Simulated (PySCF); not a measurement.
**Continuum solvent and chemical shifts**

Mapped SMILES: `[BH2:1][O:2][CH:3]([CH3:4])[CH3:5]`; H(Xn) means a hydrogen on atom n.

GIAO PBE0/pcSseg-1 in PySCF 2.14.0 with density-fitted response routines on one PBE0-D3(BJ)/def2-SVP conformer, non-relativistic, equivalent nuclei averaged. Solvents enter as an IEF-PCM continuum (cyclohexane with ε = 2.0, chloroform with ε = 4.7) around the gas-phase geometry. Shifts are referred to BF3·OEt2, TMS computed in the same medium.

In cyclohexane, δ in ppm: B1 45.8, C3 81.3, C4/C5 26.6, H(B1) 5.08, H(C3) 4.08, H(C4)/H(C5) 1.31. Dipole moment 2.09 D.

Q: How does each δ change in the more polar medium?

A: 
```
      atoms                        environment  Δδ, chloroform
         B1             boron bonded to O, 2 H             0.0
         C3                 sp3 CH bonded to O            +0.5
      C4/C5                      methyl carbon            +0.1
      H(B1)    hydrogen on a boron bonded to O           -0.03
      H(C3)  hydrogen on an sp3 CH bonded to O           +0.06
H(C4)/H(C5)        hydrogen on a methyl carbon           +0.01
```

Changes are relative to cyclohexane. The dipole moment becomes 2.24 D in chloroform.

Q: Which nuclei move most (in ppm), and what does the model miss?

A: C3 (sp3 CH bonded to O, +0.5 ppm) in chloroform. A continuum only polarises the solute; specific hydrogen bonds, the anisotropy of aromatic solvents and changes of geometry or conformer are outside it.

Run times: of two timed runs behind this (PBE0/pcSseg-1 NMR shielding; inputs of 14 atoms), the shorter needed 26 s of wall time and the longer 32 s, on one thread (processor not recorded).
